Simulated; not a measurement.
`BOC([SiH3])[SiH3]` + `C[N](C)[Y]([OH])[OH]` → `C[N](C)[Y]([OH])[O][SiH3]` + `BOC[SiH3]`  (ligand exchange at the Si–C bond)

Program: an electronic-structure code. Geometries: PBE0-D4/def2-TZVP. ΔE: electronic, gas phase. CBS: MP2 limit from def2 TZ/QZ plus the TZ coupled-cluster correction, frozen cores. DFT in def2-TZVPP. HSE06 is defined as in plane-wave codes. def2 core potentials past Kr. For Y outer-core shells are correlated without core-valence functions, which leaves a few kJ/mol of doubt a bond. One conformer a species, not always the lowest.

```
             level  ΔE (kJ/mol)  difference from CCSD(T)/CBS
         revPBE-D4       -106.6                         16.9
            B97M-V       -129.7                         -6.2
           PBE0-D4       -115.7                          7.8
        r2SCANh-D4       -124.0                         -0.5
          BHLYP-D4       -132.2                         -8.7
              PBE0       -119.7                          3.8
             HSE06       -119.7                          3.8
           LC-ωPBE       -120.9                          2.6
RPA@PBE/def2-TZVPP       -126.0                         -2.5
       HF/def2-SVP       -141.4                        -17.9
       CCSD(T)/CBS       -123.5                            0
```

Largest T1 diagnostic among the species: 0.014.

From r2SCAN to r2SCAN0 (25 % exact exchange), in def2-TZVPP and without D4, ΔE moves by −3.2 kJ/mol. Leaving LDA and LC-ωPBE aside and taking each functional with its dispersion term where it has one, the values spread over 25.6 kJ/mol, from BHLYP-D4 to revPBE-D4. LDA lies +6.7 kJ/mol from PBE without D4. At CCSD(T), def2-SVP lies +3.5 kJ/mol from the extrapolated value and def2-TZVPP −2.1 kJ/mol.

CCSD(T)/CBS has its own doubt, a few kJ/mol and more with outer-core shells, so smaller differences from it don't rank the levels.

Wall-clock times of runs on species here (11 to 17 atoms): revPBE-D4/def2-TZVPP single point (4 runs), 2 to 3.2 s each on 2 to 4 threads, plus one NVIDIA H100 GPU for 2 of the runs; CCSD(T)/def2-TZVPP single point (4 runs), 9 s to 17 min each on 2 to 4 threads, plus one NVIDIA H100 GPU for 2 of the runs. They ran on various AMD EPYC and Arm Neoverse processors. The hosts and some GPUs were shared with other jobs. The program was a development build.
